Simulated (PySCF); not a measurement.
**Correlation energy of Rn⁺ (radon, charge +1)**

[Xe] 4f14 5d10 6s2 6p5, 2P determinant. All numbers are calculated (PySCF 2.14, scalar relativity through the core potential, in cc-pVTZ-PP with ECP60MDF). Frozen: 5s2 5p6 5d10; 7 electrons correlated.

MP2 pair energies summed by pair of shells (mhartree):

| pair | energy | share (%) |
| --- | --- | --- |
| 6p-6p | -62.80 | 63.2 |
| 6s-6p | -31.48 | 31.7 |
| 6s-6s | -5.14 | 5.2 |

Total MP2 correlation energy: -99.42 mhartree.

Same-spin part -22.62 and opposite-spin part -76.81 mhartree; SCS-MP2 scales them by 1/3 and 6/5 to -99.71 mhartree.

```tsv
level	correlation energy (mhartree)
CCSD	-115.12
(T)	-2.74
CCSD(T)	-117.86
```

Diagnostics: T1 = 0.0051, D1 = 0.0147, largest double amplitude 0.039.

Problem. Is a single reference adequate?

Solution. Yes, within this model without spin-orbit coupling: T1 lies below 0.03 and no double amplitude reaches 0.07.

Of two timed runs behind this, the shorter took 0.02 s of wall time and the longer 0.46 s, on one thread of Arm Neoverse V1. The hosts were shared with other jobs. Work shared with other runs, such as the integrals, isn't counted.
